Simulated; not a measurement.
Values are calculated unless marked as measured or tabulated.
Sb14+, 37 electrons, occupied as [Ar] 3d10 4s2 4p5 4d1 5p1 (not the ground configuration).

Level of theory: Dirac Kohn-Sham, HCTH/407, spin-unpolarised, spherical densities, finite nucleus; open shells fill j = l - 1/2 first; Fermi nuclear charge, rms radius 4.6802 fm (a radial shooting solver on a logarithmic mesh with Libxc functionals).

Energy parts (Ry):
part                        energy
total                 -12822.69836
kinetic                13539.68567
electron-nucleus      -30224.47116
Hartree                 4186.30262
exchange-correlation    -324.21550

Orbitals (lengths in bohr, moments of r in powers of bohr; r(90%) holds 90 % of the orbital's charge):
orbital,occ.,eigenvalue (Ry),<r^4>,r(90%)
1s1/2,2,-2250.298,3.131e-06,0.0511
2s1/2,2,-364.1956,0.0005373,0.189
2p1/2,2,-342.5764,0.0003448,0.169
2p3/2,4,-324.0581,0.0004078,0.176
3s1/2,2,-90.79611,0.02309,0.483
3p1/2,2,-81.95749,0.02208,0.479
3p3/2,4,-78.48376,0.02510,0.494
3d3/2,4,-62.93776,0.02046,0.470
3d5/2,6,-62.20700,0.02129,0.475
4s1/2,2,-32.65180,0.5084,1.04
4p1/2,2,-29.41418,0.5769,1.08
4p3/2,3,-28.59559,0.6355,1.10
4d3/2,1,-23.21116,0.8188,1.18
4d5/2,0,-23.05598,0.8406,1.19
4f5/2,0,-17.01196,1.152,1.29
4f7/2,0,-16.98909,1.161,1.30
5s1/2,0,-16.08810,6.035,1.92
5p1/2,1,-14.78512,7.204,2.01
5p3/2,0,-14.50455,7.766,2.05
5d3/2,0,-12.36928,10.91,2.23
5d5/2,0,-12.31481,11.11,2.24
6p1/2,0,-9.04692,46.50,3.17
6p3/2,0,-8.90733,49.26,3.22

The highest occupied level is 5p1/2 at -201.16 eV. The configuration is held as typed, so some empty levels lie below it. The electron density at the nucleus is 2.087e+05 e/bohr^3.

Timing: the calculation behind this needed 0.19 s on one thread of Arm Neoverse N1. The host was shared with other jobs.
